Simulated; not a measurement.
Consider the redistribution: `F[Si](F)(Cl)Cl` + `C#CC[SiH](F)Cl` → `C#C[Si](F)(Cl)Cl` + `FC[SiH](F)Cl`.

Calculated with an electronic-structure code (gas phase, PBE0-D4/def2-TZVP geometries, no zero-point term in ΔE). CCSD(T)/CBS is the MP2 limit (def2-TZVPP, def2-QZVPP) plus CCSD(T) − MP2 in def2-TZVPP, frozen cores. This one scheme is used for every species. Functionals use def2-TZVPP. B3LYP here is the variant with VWN-RPA as its local correlation; programs differ in this. Each species was taken in one conformer, which may not be the lowest.

```csv
level,ΔE (kJ/mol),difference from CCSD(T)/CBS
PBE-D4,192.4,-13.2
r2SCAN-D4,204.2,-1.4
PBE0-D4,201.4,-4.2
B3LYP-D4,196.4,-9.2
ωB97X-V,199.3,-6.3
ωB97M-V,202.2,-3.4
B2PLYP,201.3,-4.3
PBE,191.8,-13.8
r2SCAN,204.0,-1.6
B3LYP,195.4,-10.2
MP2/def2-TZVPP,212.9,7.3
SCS-MP2/def2-TZVPP,205.1,-0.5
CCSD(T)/def2-TZVPP,203.2,-2.4
HF/def2-QZVPP,207.1,1.5
MP2/def2-QZVPP,215.1,9.5
SCS-MP2/def2-QZVPP,207.4,1.8
CCSD(T)/CBS,205.6,0
```

Largest T1 diagnostic among the species: 0.011.

From PBE to PBE0 (25 % exact exchange), in def2-TZVPP and without D4, ΔE moves by +9.1 kJ/mol.

CCSD(T)/CBS has its own doubt, a few kJ/mol and more with outer-core shells, so smaller differences from it don't rank the levels.

Wall-clock times of runs on species here: CCSD(T)/def2-TZVPP single point (4 runs), 3.5 to 90 s each. They ran on 2 to 4 threads of various AMD EPYC and Arm Neoverse processors (where recorded), plus one NVIDIA H100 GPU for one of the runs. Some shared hosts and GPUs; development build.
